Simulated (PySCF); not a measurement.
# From computed data to an observable: dipole moment from atomic charges

B(H)2(F)(SH2) (BFH4S), SMILES FB.S (of its parts, which are bonded in the computed structure), neutral, multiplicity 1. Atoms are numbered in the order given.

```xyz
7

B     -0.6916     1.1146     0.0000
H     -1.2651     1.0309     1.0456
H     -1.2651     1.0309    -1.0456
F      0.5175     1.7095     0.0000
S     -0.0282    -1.2926     0.0000
H      0.8906    -1.1690     0.9726
H      0.8906    -1.1690    -0.9726
```

Coordinates come from a B3LYP-D3(BJ)/def2-TZVP optimisation.

Charges (e) from PySCF with CAM-B3LYP/def2-TZVPD:

```csv
atom,ESP fit,IAO
B1,0.441,0.184
H2,-0.127,-0.028
H3,-0.127,-0.028
F4,-0.330,-0.352
S5,-0.219,0.001
H6,0.181,0.112
H7,0.181,0.112
```

The dipole moment of the full density is 2.28 D.

Task: What dipole moment does each set of point charges give, and which comes closer to that of the density?

Result: 
μ = Σ q r, and 1 e Å = 4.8032 D.
ESP fit: Σ q r = (0.174, -0.475, 0.000) e Å, |μ| = 2.43 D.
IAO: Σ q r = (-0.039, -0.718, 0.000) e Å, |μ| = 3.45 D.
ESP fit comes closer in size. Point charges leave out the atoms' own dipoles (lone pairs, polarised bonds); fits to the potential absorb them, partitions of the density don't.
